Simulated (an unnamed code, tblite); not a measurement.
Two members of one family (Series MnX2(chelate) tetrahedral), computed with the unnamed code in the gas phase. HOMO and LUMO are taken over both spins. Binding counts from free atoms in the multiplicity of their measured ground term, without zero-point energy. The spins of the ions were chosen, not always searched. Names give formal oxidation states. A dash marks a value that wasn't run or was left out as unsound. The structures are stationary points that may keep the symmetry of their start. Remarks come from the PBE and PBE0 runs and from stability tests at other levels; not every state was tested.

First: Mn(bpy)Cl2 (sextet, charge 0, PBE-D4/def2-SVP geometry; oxidised ion quintet).

```xyz
23

Mn    2.513   -0.133    0.012
N     0.832    0.510    1.207
C     0.960    0.877    2.498
C    -0.142    1.054    3.338
C    -1.428    0.803    2.824
C    -1.559    0.382    1.497
C    -0.405    0.246    0.701
C    -0.422   -0.201   -0.705
C    -1.577   -0.214   -1.511
C    -1.478   -0.647   -2.837
C    -0.223   -1.035   -3.339
C     0.884   -0.974   -2.490
N     0.784   -0.595   -1.200
H     1.995    1.002    2.855
H     0.006    1.374    4.379
H    -2.318    0.915    3.460
H    -2.549    0.137    1.087
H    -2.539    0.133   -1.110
H    -2.370   -0.666   -3.483
H    -0.100   -1.371   -4.379
H     1.903   -1.210   -2.838
Cl    3.555   -1.228    1.673
Cl    3.681    0.842   -1.640
```

| level | HOMO (eV) | LUMO (eV) | gap (eV) | vertical IE (eV) | binding per atom (eV) |
| --- | --- | --- | --- | --- | --- |
| PBE-D4/def2-SVP | -4.24 | -3.51 | 0.73 | – | 5.21 |
| PBE-D4/def2-TZVP | -4.47 | -3.66 | 0.80 | 6.93 | 5.12 |
| r2SCAN-D4/def2-TZVP | -4.81 | -3.63 | 1.18 | 7.27 | 4.94 |
| PBE0-D4/def2-SVP | -5.74 | -2.94 | 2.80 | – | 5.06 |
| PBE0-D4/def2-TZVP | -6.00 | -3.01 | 3.00 | 7.65 | 4.98 |

Metal–donor distances: 2 × N 2.16 Å, 2 × Cl 2.25 Å. The relaxed doublet lies at 0.50 eV (LDA (SPW92)/def2-TZVP) to 1.95 eV (RPA@PBE/def2-TZVP) from the sextet. Remarks: spin-contaminated (⟨S²⟩ up to 1.49) (doublet), spin-contaminated (⟨S²⟩ up to 4.45) (quartet), spin-contaminated (⟨S²⟩ up to 6.21) (+1 quintet).

Second: Mn(bpy)Br2 (sextet, charge 0, PBE-D4/def2-SVP geometry; oxidised ion quintet).

```tsv
atom	x (Å)	y (Å)	z (Å)
Mn1	0.273	-0.639	-2.427
N2	0.051	1.078	-1.125
C3	0.193	2.347	-1.554
C4	0.270	3.430	-0.675
C5	0.227	3.177	0.707
C6	0.109	1.858	1.154
C7	0.017	0.818	0.209
C8	-0.106	-0.612	0.572
C9	-0.449	-1.064	1.861
C10	-0.542	-2.438	2.100
C11	-0.312	-3.334	1.042
C12	0.005	-2.813	-0.217
N13	0.124	-1.491	-0.440
H14	0.266	2.481	-2.645
H15	0.372	4.451	-1.068
H16	0.302	4.003	1.430
H17	0.110	1.634	2.230
H18	-0.659	-0.344	2.665
H19	-0.810	-2.810	3.101
H20	-0.384	-4.421	1.183
H21	0.153	-3.465	-1.092
Br22	2.269	0.049	-3.550
Br23	-1.479	-1.897	-3.461
```

Estimate how these quantities change from the first to the second (second minus first).


```json
{"level": "PBE-D4/def2-SVP", "Δ HOMO (eV)": "-0.20", "Δ LUMO (eV)": "-0.10", "Δ gap (eV)": "0.10", "Δ vertical IE (eV)": "–", "Δ binding per atom (eV)": "-0.04"}
{"level": "PBE-D4/def2-TZVP", "Δ HOMO (eV)": "-0.17", "Δ LUMO (eV)": "-0.07", "Δ gap (eV)": "0.10", "Δ vertical IE (eV)": "0.07", "Δ binding per atom (eV)": "-0.04"}
{"level": "r2SCAN-D4/def2-TZVP", "Δ HOMO (eV)": "-0.20", "Δ LUMO (eV)": "-0.07", "Δ gap (eV)": "0.13", "Δ vertical IE (eV)": "0.08", "Δ binding per atom (eV)": "-0.03"}
{"level": "PBE0-D4/def2-SVP", "Δ HOMO (eV)": "-0.15", "Δ LUMO (eV)": "-0.09", "Δ gap (eV)": "0.06", "Δ vertical IE (eV)": "–", "Δ binding per atom (eV)": "-0.03"}
{"level": "PBE0-D4/def2-TZVP", "Δ HOMO (eV)": "-0.10", "Δ LUMO (eV)": "-0.06", "Δ gap (eV)": "0.04", "Δ vertical IE (eV)": "–", "Δ binding per atom (eV)": "-0.03"}
```

Metal–donor distances: 2 × N 2.17 Å, 2 × Br 2.39 Å. Remarks: spin-contaminated (⟨S²⟩ up to 4.48) (quartet), spin-contaminated (⟨S²⟩ up to 6.40) (+1 quintet).

Timing: 29 timed runs behind this (inputs of 23 atoms), on 1 to 2 threads of AMD EPYC 7R13, plus one NVIDIA H100 GPU for 23 of the runs. Of these: PBE0-D4/def2-SVP single point in the unnamed code (2 runs), 3.5 to 9 s each on one NVIDIA H100 GPU, with 2 threads; PBE-D4/def2-SVP single point in the unnamed code (2 runs), 3.8 to 10 s each on one NVIDIA H100 GPU, with 2 threads; PBE-D4/def2-TZVP single point in the unnamed code (5 runs), 5.5 to 8.5 s each on one NVIDIA H100 GPU, with 2 threads; PBE0-D4/def2-TZVP single point in the unnamed code (3 runs), 7 to 11 s each on one NVIDIA H100 GPU, with 2 threads; r2SCAN-D4/def2-TZVP single point in the unnamed code (4 runs), 8.5 to 11 s each on one NVIDIA H100 GPU, with 2 threads; PBE-D4/def2-SVP relaxation in the unnamed code (2 runs), 58 to 65 s each on one NVIDIA H100 GPU, with 2 threads. The times give a sense of scale, and aren't a controlled comparison. The hosts and some GPUs were shared with other jobs. The unnamed code was a development build.
